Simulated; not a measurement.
Al(Me)2(OH) cation (C2H7AlO), SMILES [CH3][Al]([CH3])[OH] (connectivity only; charge and spin as stated), charge +1, multiplicity 2.

Geometry: ωB97X-D3(BJ)/def2-SVP. The multiplicity is an assumed one; no other spin state was optimised. The isomer is the one that the SMILES or the coordinates give; other isomers of the formula were not compared. The values are those of a single conformer.

Two levels are set side by side: PBE/def2-SVPD and CAM-B3LYP/def2-SVPD. Energy differences of separate SCF runs at the same geometry; the states with an electron removed or added have multiplicity 1 and 1. Differences are taken from unrounded values.

```json
[
 {"quantity": "vertical ionisation energy (eV)", "CAM-B3LYP": "16.09"},
 {"quantity": "vertical electron affinity (eV)", "CAM-B3LYP": "8.18"}
]
```

Problem. What does PBE give, and how far is it from CAM-B3LYP? (An estimate is asked for; the answer gives what the named calculation found.)

Solution. 
```
quantity                           PBE  PBE minus CAM-B3LYP
-------------------------------  -----  -------------------
vertical ionisation energy (eV)  15.37                -0.72
vertical electron affinity (eV)   7.97                -0.21
```
